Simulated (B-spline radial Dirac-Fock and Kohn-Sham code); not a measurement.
# Np⁵⁺: scattering cross sections and density moments

System: Np⁵⁺, configuration [Rn] 5f1 6d1 (an excited configuration).

The run's input, task.json:

```json
{"items": [{
  "Z": 93,
  "q": 5,
  "cfg": [[1, 0, 2], [2, 0, 2], [2, 1, 6], [3, 0, 2], [3, 1, 6], [3, 2, 10], [4, 0, 2], [4, 1, 6], [4, 2, 10], [4, 3, 14], [5, 0, 2], [5, 1, 6], [5, 2, 10], [5, 3, 1], [6, 0, 2], [6, 1, 6], [6, 2, 1]],
  "A": 237,
  "rrms": 5.7436,
  "do": ["scatter"],
  "s": [0.0, 0.05, 0.06, 0.08, 0.1, 0.13, 0.16, 0.2, 0.26, 0.33, 0.41, 0.52, 0.67, 0.85, 1.07, 1.36, 1.73, 2.2, 2.79, 3.54, 4.49, 5.71, 7.24],
  "pz": [0, 0.1, 0.2, 0.3, 0.4, 0.5, 0.6, 0.8, 1.0, 1.2, 1.4, 1.6, 1.8, 2.0, 2.5, 3.0, 4.0, 5.0, 7.0, 10.0, 15.0, 20.0, 30.0, 40.0, 60.0, 100.0],
  "hv_scatter": [2000, 5000, 8047.8, 17479.3, 30000, 100000, 200000, 500000]
}]}
```

Run with: `python xray_run.py task.json out`

Method: Dirac-Fock densities. Computed with a B-spline atomic structure program.

| Property | Result |
| --- | --- |
| Sum of ⟨r⟩ | 44.02 bohr |
| Sum of ⟨r²⟩ | 46.11 bohr² |
| Sum of ⟨1/r⟩ | 799.76 per bohr |
| Langevin diamagnetic susceptibility | -36.5 × 10⁻⁶ cm³/mol |
| Lamb shielding (α²/3)Σ⟨1/r⟩ | 14200 ppm |

Coherent scattering is the Thomson cross section weighted by f₀², without anomalous dispersion; incoherent scattering is Klein-Nishina weighted by S. The Lamb formula is the non-relativistic shielding expression. Electron correlation is left out.

| hν (keV) | coherent (b) | incoherent (b) | incoherent per electron (b) |
| --- | --- | --- | --- |
| 2 | 4705 | 2.304 | 0.0262 |
| 5 | 3495 | 7.793 | 0.0886 |
| 8.0478 | 2611 | 12.32 | 0.140 |
| 17.4793 | 1271 | 21.78 | 0.247 |
| 30 | 640.9 | 28.30 | 0.322 |
| 100 | 102.3 | 35.55 | 0.404 |
| 200 | 30.69 | 32.61 | 0.371 |
| 500 | 5.713 | 24.67 | 0.280 |

Incoherent scattering overtakes coherent scattering between 100 and 200 keV.
